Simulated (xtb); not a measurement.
xtb was given this input:
```
$ xtb mol.xyz --gfn 0 --alpb thf --json

# file mol.xyz
11

Si     0.03546107    -0.43348006    -0.37037273
C      1.45753028     0.73873281     0.08712166
C     -1.52290395     0.06040205     0.59567275
H      0.40740896    -1.81447085    -0.03255476
H     -0.23071309    -0.34547884    -1.81294296
H      1.21576604     1.77029475    -0.15390745
H      2.36525377     0.48151727    -0.45044984
H      1.68282158     0.69510725     1.14919776
H     -2.35613024    -0.59304426     0.35515928
H     -1.82783780     1.07758693     0.36542227
H     -1.36078226     0.00239943     1.66852748
```

### Question
What does this run give for the partial charges in atom order, HOMO-LUMO gap, total energy?

### Answer

```
Property                                                                                                                          Value
-----------------------------  --------------------------------------------------------------------------------------------------------
partial charges in atom order  Si1 0.63, C2 -0.85, C3 -0.85, H4 -0.15, H5 -0.15, H6 0.23, H7 0.23, H8 0.23, H9 0.23, H10 0.23, H11 0.23
HOMO-LUMO gap                                                                                                                   6.05 eV
total energy                                                                                                                -10.5224 Eh
```
